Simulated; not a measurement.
Reactions of `[Cl][AlH][GeH3]`.

Computed with an electronic-structure code on PBE0-D4/def2-TZVP structures; ΔE is electronic, products minus reactants. CCSD(T)/CBS is the MP2 limit (def2-TZVPP, def2-QZVPP) plus CCSD(T) − MP2 in def2-TZVPP, frozen cores. This one scheme is used for every species. Functionals use def2-TZVPP. B3LYP here is the variant with VWN-RPA as its local correlation; programs differ in this. def2 core potentials past Kr. For Ga, Ge, In outer-core shells are correlated without core-valence functions, which leaves a few kJ/mol of doubt a bond. Scalar relativity is left out up to krypton. One conformer a species, not always the lowest.

```json
{"reaction": "`[Cl][AlH][GeH3]` + `[CH3][In]([Cl])[C]#N` → `[CH3][AlH][GeH3]` + `N#[C][In]([Cl])[Cl]`", "PBE-D4 (kJ/mol)": "62", "HF/CBS(def2) (kJ/mol)": "58", "B3LYP-D4 (kJ/mol)": "63"}
{"reaction": "`[Cl][AlH][GeH3]` + `O=CO` → `O=C[O][GeH3]` + `[AlH2][Cl]`", "PBE-D4 (kJ/mol)": "13", "HF/CBS(def2) (kJ/mol)": "-21", "B3LYP-D4 (kJ/mol)": "-3"}
{"reaction": "`[Cl][AlH][GeH3]` + fluoromethane → `F[CH2][AlH][GeH3]` + HCl", "PBE-D4 (kJ/mol)": "182", "HF/CBS(def2) (kJ/mol)": "212", "B3LYP-D4 (kJ/mol)": "190"}
{"reaction": "`[Cl][AlH][GeH3]` + `[OH][GaH2]` → `[OH][GaH][GeH3]` + `[AlH2][Cl]`", "PBE-D4 (kJ/mol)": "-8", "HF/CBS(def2) (kJ/mol)": "-9", "B3LYP-D4 (kJ/mol)": "-11"}
{"reaction": "`[Cl][AlH][GeH3]` + `C[SiH](C)[SiH2]Cl` → `C[SiH](C)[AlH][Cl]` + `Cl[SiH2][GeH3]`", "PBE-D4 (kJ/mol)": "17", "HF/CBS(def2) (kJ/mol)": "17", "B3LYP-D4 (kJ/mol)": "19"}
{"reaction": "`[Cl][AlH][GeH3]` + `BC[SiH2]F` → `F[SiH2][AlH][Cl]` + `B[CH2][GeH3]`", "PBE-D4 (kJ/mol)": "50", "HF/CBS(def2) (kJ/mol)": "57", "B3LYP-D4 (kJ/mol)": "54"}
{"reaction": "`[Cl][AlH][GeH3]` + H–F → `[F][AlH][GeH3]` + HCl", "PBE-D4 (kJ/mol)": "-17", "HF/CBS(def2) (kJ/mol)": "-24", "B3LYP-D4 (kJ/mol)": "-23"}
{"reaction": "`[Cl][AlH][GeH3]` + `CN(C)[SiH2]S` → `C[N](C)[AlH][Cl]` + `S[SiH2][GeH3]`", "PBE-D4 (kJ/mol)": "-26", "HF/CBS(def2) (kJ/mol)": "-18", "B3LYP-D4 (kJ/mol)": "-25"}
{"reaction": "`[Cl][AlH][GeH3]` + CH₃NH₂ → `C[NH][AlH][Cl]` + GeH₄", "PBE-D4 (kJ/mol)": "-60", "HF/CBS(def2) (kJ/mol)": "-78", "B3LYP-D4 (kJ/mol)": "-73"}
{"reaction": "`[Cl][AlH][GeH3]` + `BCCl` → `B[CH2][GeH3]` + `[Cl][AlH][Cl]`", "PBE-D4 (kJ/mol)": "-194", "HF/CBS(def2) (kJ/mol)": "-212", "B3LYP-D4 (kJ/mol)": "-203"}
```

Task: Give the CCSD(T)/CBS values in the same order. (Best estimate.)

Result: Computed: 66, -2, 193, -10, 18, 54, -17, -24, -71, -214 kJ/mol.

Largest T1 diagnostic: 0.016, for `O=CO`.

Wall times of runs on species here (2 to 14 atoms): PBE-D4/def2-TZVPP single point (28 runs), 0.2 to 6 s each on 2 to 4 threads, plus one NVIDIA H100 GPU for one of the runs; B3LYP-D4/def2-TZVPP single point (28 runs), 0.25 to 12 s each on 2 to 4 threads, plus one NVIDIA H100 GPU for one of the runs; MP2/def2-QZVPP single point (19 runs), 3.2 to 52 s each on 2 to 4 threads, plus one NVIDIA H100 GPU for one of the runs; PBE0-D4/def2-TZVP vibrational analysis (24 runs), 1.2 s to 4.4 min each on 2 to 4 threads, plus one NVIDIA H100 GPU for one of the runs. They ran on various AMD EPYC, Arm Neoverse and Intel Xeon processors (where recorded). Some hosts and some GPUs were shared with other jobs. The program was a development build.
